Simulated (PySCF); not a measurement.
Gas-phase reaction: 2 CF3Br + F2 ⇌ Br2 + 2 CF4

Computed with PySCF (xtb for GFN2) and rigid-rotor harmonic-oscillator thermochemistry at 1 bar. † marks an energy on the PBE0/def2-TZVP geometry and frequencies; other levels use their own. MP2 freezes the core. All species are closed-shell singlets. B3LYP is the form with VWN-RPA correlation. Br: all electrons, no relativistic terms. MP2 isn't extrapolated to the basis-set limit.

```json
[
 {"level": "B3LYP/def2-TZVP†", "ΔH°(298 K), kJ": "-529"},
 {"level": "BLYP/def2-TZVP†", "ΔH°(298 K), kJ": "___"},
 {"level": "GFN2-xTB", "ΔH°(298 K), kJ": "___"},
 {"level": "HF/def2-TZVP†", "ΔH°(298 K), kJ": "-631"},
 {"level": "MP2/def2-TZVPP†", "ΔH°(298 K), kJ": "-545"},
 {"level": "PBE0/def2-QZVP†", "ΔH°(298 K), kJ": "-541"},
 {"level": "ωB97X-V/def2-TZVP†", "ΔH°(298 K), kJ": "___"}
]
```

Complete the blanks.


- BLYP/def2-TZVP†, ΔH°(298 K), kJ: -492
- GFN2-xTB, ΔH°(298 K), kJ: -488
- ωB97X-V/def2-TZVP†, ΔH°(298 K), kJ: -528
